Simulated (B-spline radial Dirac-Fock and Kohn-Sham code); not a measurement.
# Atomic SCF run for Lr

ΔSCF core binding energies without Breit or QED terms, calculated with a radial B-spline solver. Keys: rel is the Hamiltonian (dirac, or spin-free x2c and nr, where L3 and M5 stand for the whole 2p and 3d shells), method is hf or an exchange,correlation pair (spin-unpolarised, also for the hole states), nuc the nuclear model, radius_factor scales its radius, rmax is the box in bohr, h the logarithmic mesh step, order the B-spline order, points the quadrature points per cell, c_factor scales the speed of light, and damp, ndamp, maxit and tol steer the iteration. The run stops when the commutator error falls below 10·tol·max(1, Z/10), or the numerical noise floor, and the energy has settled to about 1e-8 Ha; the virial ratio is −V/T.

Input (task.json):

```json
{"items": [{"Z": 103, "q": 0, "cfg": [[1, 0, 2], [2, 0, 2], [2, 1, 6], [3, 0, 2], [3, 1, 6], [3, 2, 10], [4, 0, 2], [4, 1, 6], [4, 2, 10], [4, 3, 14], [5, 0, 2], [5, 1, 6], [5, 2, 10], [5, 3, 14], [6, 0, 2], [6, 1, 6], [7, 0, 2], [7, 1, 1]], "A": 266, "rrms": 5.9465, "do": "settings", "holes": ["K", "L3", "M5"],
  "settings": [{"rel": "dirac", "method": "hf", "nuc": "fermi", "radius_factor": 1.0, "rmax": 45.0, "h": 1.3, "order": 8, "points": 10, "c_factor": 1.0, "maxit": 50, "damp": 0.5, "ndamp": 3, "tol": 1e-08}]}]}
```

Command: `python xray2_run.py task.json out`

Ground-state iterations:

```
iter   energy (Ha)        error
   1   -33219.38332610  1.38e+01
   2   -33426.40373535  7.18e+00
   3   -33464.71018044  1.93e+00
   4   -33467.50939985  4.85e-01
   5   -33467.75530248  2.79e-01
   6   -33467.79279133  3.15e-02
   7   -33467.79390685  1.88e-03
   8   -33467.79396426  4.57e-04
   9   -33467.79396860  3.37e-05
  10   -33467.79396863  4.52e-06
  11   -33467.79396863  2.39e-07
```

The ground state converged in 11 iterations, with total energy -33467.79397 Ha, virial ratio 1.82781 and highest orbital energy -4.73 eV. ΔSCF binding energies: K (1s) 147569.3 eV, L3 (2p3/2) 22582.1 eV, M5 (3d5/2) 5528.7 eV.

Problem. One setting is unsound. Which, and why?

Solution. h is too large to resolve the orbitals. With the default settings (Dirac Hartree-Fock): The ground state converged in 11 iterations, with total energy -37706.91008 Ha, virial ratio 1.76048 and highest orbital energy -3.52 eV. ΔSCF binding energies: K (1s) 154068.9 eV, L3 (2p3/2) 22450.8 eV, M5 (3d5/2) 4895.9 eV.
